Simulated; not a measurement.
Species: Er3+. Configuration: [Kr] 4d10 4f11 5s1.5 5p6 6s0.5 (fractional occupations, a model configuration). Method: scalar-relativistic Kohn-Sham, PBE, spin-polarised, spherical densities, finite nucleus; open shells are filled with parallel spins first (spin-orbit coupling, left out, can overturn this in heavy ions); Fermi nuclear charge, rms radius 5.2516 fm; computed with a radial shooting solver on a logarithmic mesh with Libxc functionals.

X-ray form factor f0, the Fourier transform of the density (f0(0) = 65):

sin(theta)/lambda (1/angstrom),f0 (electrons)
0.05,64.340
0.1,62.506
0.15,59.839
0.2,56.703
0.25,53.381
0.3,50.073
0.4,43.950
0.5,38.749
0.6,34.390
0.8,27.529
1,22.592
1.25,18.574
1.5,16.069
2,12.571

The calculation behind this took 0.37 s of wall time on one thread (processor not recorded).
